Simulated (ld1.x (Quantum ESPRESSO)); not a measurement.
**curium: excitation energies, all-electron against RRKJ**

ld1.x (Quantum ESPRESSO) 7.5 input, shortened:

```
&input
   title='Cm', zed=96., rel=1, dft='PZ', iswitch=3,
   config='[Rn] 5f7 6d1 7s2 7p0'
 /
 &inputp
   pseudotype=2, tm=.false., lloc=-1, rcloc=1.90,
   nlcc=.false.
 /
3
6S  1  0   2.00   0.00  2.15  2.15  0.0
6P  2  1   6.00   0.00  2.80  2.80  0.0
6D  3  2   1.00   0.00  2.90  2.90  0.0
 &test
   configts(1)='6s2 6p6 6d1 7s2 7p0'
 /
```

Occupied shells without a wave of their own: 7s. They enter only through the test configuration that unscreens the potential.

Energies are relative to the spin-unpolarised reference configuration 6s2 6p6 6d1 7s2 7p0; without spin polarisation the order of configurations can differ from experiment.

```tsv
valence configuration	charge	ΔE all-electron (eV)	error AE − PS (meV)
6s2 6p6 6d1 7s1 7p0	+1	7.386	-1101
6s2 6p6 6d1 7s0 7p0	+2	20.532	-3000
6s2 6p6 6d0 7s0 7p0	+3	39.526	-4189
6s2 6p6 6d0 7s2 7p1	0	1.456	+137
6s2 6p6 6d0 7s2 7p0	+1	5.419	-26
6s2 6p6 6d1 7s0 7p1	+1	12.002	-2320
6s1 6p6 6d1 7s2 7p0	+1	61.624	-46
```

Levels in the configuration 6s2 6p6 6d1 7s1 7p0:

```json
{"level": "6s", "all-electron (eV)": "-62.796", "pseudo (eV)": "-63.634"}
{"level": "6p", "all-electron (eV)": "-32.599", "pseudo (eV)": "-33.295"}
{"level": "6d", "all-electron (eV)": "-8.097", "pseudo (eV)": "-8.472"}
{"level": "7s", "all-electron (eV)": "-10.189", "pseudo (eV)": "-11.608"}
```

These tests converged, but a pseudo level misses the all-electron one widely, so the file describes the atom poorly there or has found another state: 6s2 6p6 6d1 7s0 7p0: empty 7s by 2.5 eV; 6s2 6p6 6d0 7s0 7p0: empty 7s by 3.5 eV (a node warning on the way). The 7s level has no wave, so the channel is fitted at the deeper level alone: the likely source of the large errors.

The potential misses its own reference levels by up to 0.8 eV.

The calculation behind this took 3.4 s of wall time on one thread (processor not recorded).
